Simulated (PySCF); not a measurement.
CH3ClF2Si (SMILES C[Si](F)(F)Cl), singlet, geometry from GFN2-xTB; PBE0/6-31G, IEF-PCM(water) run with PySCF.

Starting point, a job that works:

PySCF was given this input:
```python
from pyscf import gto, scf, dft, solvent

mol = gto.M(
    atom='''
C    -2.00608288   -0.15064608    0.14347043
Si   -0.14889896    0.13976483    0.19322609
F     0.42700016   -0.18147840    1.65185203
F     0.17387034    1.70442336    0.09267584
Cl    0.93538842   -0.83137338   -1.15744662
H    -2.25217555   -1.19716895    0.30036093
H    -2.43253363    0.14655901   -0.81057109
H    -2.50364558    0.42462156    0.92006401
''',
    basis='6-31g',
    verbose=4,
)

mf = dft.RKS(mol)
mf.xc = 'pbe0'
mf = mf.PCM()
mf.with_solvent.method = 'IEF-PCM'
mf.with_solvent.eps = 78.3553
mf.kernel()
```

It converges to -988.79378 Eh.

Edit:
```diff
 mf.with_solvent.method = 'IEF-PCM'
-mf.with_solvent.eps = 78.3553
+mf.with_solvent.eps = 1.78
 mf.kernel()
```

Task: What happens when this is run?

Result: The optical dielectric constant of water was typed for the static one. The run ends without an error, but with the wrong result: -988.78773 Eh against -988.79378 Eh for the correct input (3.80 kcal/mol).

Edit:
```diff
 mf.with_solvent.method = 'IEF-PCM'
-mf.with_solvent.eps = 78.3553
+mf.with_solvent.eps = 'water'
 mf.kernel()
```

Task: What does the program do after this edit?

Result: Eps was given the solvent's name. The program stops before any SCF cycle: `TypeError: unsupported operand type(s) for -: 'str' and 'float'`.
